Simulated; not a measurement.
Species: the ruthenium ion Ru3+. Configuration: [Kr] 4d(up 2.5, down 2.5) (fractional occupations, a model configuration).

Calculated with a radial shooting solver on a logarithmic mesh with Libxc functionals: scalar-relativistic Kohn-Sham, LDA (Slater exchange, Perdew-Wang correlation), spin-polarised, spherical densities, finite nucleus; Fermi nuclear charge, rms radius 4.4809 fm.

Energy parts (hartree):
| part | energy |
|---|---|
| total | -4524.11298 |
| kinetic | 4677.01488 |
| electron-nucleus | -10865.34701 |
| Hartree | 1791.97318 |
| exchange-correlation | -127.75404 |

Orbitals (lengths in bohr, moments of r in powers of bohr; r(max) is where P^2 peaks):
| orbital | occ. | eigenvalue (hartree) | r(max) | <r^2> | <r^4> |
|---|---|---|---|---|---|
| 1s | 2 | -806.4007 | 0.02174 | 0.001513 | 5.930e-06 |
| 2s | 2 | -117.1008 | 0.1231 | 0.02506 | 0.001080 |
| 2p | 6 | -105.0911 | 0.09825 | 0.01971 | 0.0007722 |
| 3s | 2 | -21.67742 | 0.3621 | 0.1863 | 0.05353 |
| 3p | 6 | -17.73050 | 0.3551 | 0.1893 | 0.05812 |
| 3d | 10 | -11.35874 | 0.3005 | 0.1769 | 0.05968 |
| 4s | 2 | -4.08393 | 0.9104 | 1.154 | 1.997 |
| 4p | 6 | -2.97069 | 0.9759 | 1.403 | 3.071 |
| 4d | 5 | -1.38063 | 1.169 | 2.442 | 10.49 |

The highest occupied level is 4d at -37.569 eV. The density falls to 0.001 e/bohr^3 at r = 3.23 bohr.

Run time: the calculation behind this took 0.43 s of wall time on one thread (processor not recorded).
